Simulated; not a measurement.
Results at the PBE0-D4/def2-TZVP geometry: HOMO–LUMO gap (PBE/def2-TZVPP) 3.58 eV; LUMO energy (PBE0/def2-TZVPP) -0.87 eV; size of the dipole moment (PBE/def2-TZVPP) 1.63 D.

Each molecule was computed in one conformer, which needn't be the lowest.

Problem. Which molecule gave them?
A. `C=[C](S)[AlH][OH]`
B. `N[SiH2][CH2][GeH3]`
C. `NC/N=C/[SiH3]`
D. `C=C(O)CCl`

Solution. C. The others give `N[SiH2][CH2][GeH3]`: 5.49, 0.39, 1.06; `C=[C](S)[AlH][OH]`: 3.34, -1.27, 1.83; `C=C(O)CCl`: 4.70, -0.16, 2.34.

Wall-clock times of runs on species here: PBE0-D4/def2-TZVP vibrational analysis (2 runs), 2.4 to 2.6 min each. They ran on 4 threads of Intel Xeon at 2.8 GHz or virtual AMD Turin. Shared hosts; development build.
